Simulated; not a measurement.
Correlation energies from several functionals, in hartree. Species: B+ [He] 2s2; At78+ [He] 2s2 2p3; Ra+ [Rn] 7s1. Method: non-relativistic Kohn-Sham, exchange-only LDA, spin-polarised, spherical densities, point nucleus; computed with a radial shooting solver on a logarithmic mesh with Libxc functionals. Every spin shell is full or empty, so the densities are truly spherical. Functionals are evaluated on that one density, not self-consistently.

functional,B+,At78+,Ra+
PW92,-0.25107,-0.94703,-9.1453
VWN5,-0.25203,-0.94899,-9.1815
PBEsol,-0.11213,-0.28747,-6.0424
LYP,-0.10672,-0.29704,-4.7314
P86,-0.10050,-0.66172,-6.0752
PW91,-0.10208,-0.32102,-5.7939
AM05,-0.21999,-0.84979,-8.6296
TPSS,-0.092948,-0.23672,-5.3976

Run times: 3 timed runs behind this took 0.11 to 0.46 s of wall time each, on one thread (processor not recorded).
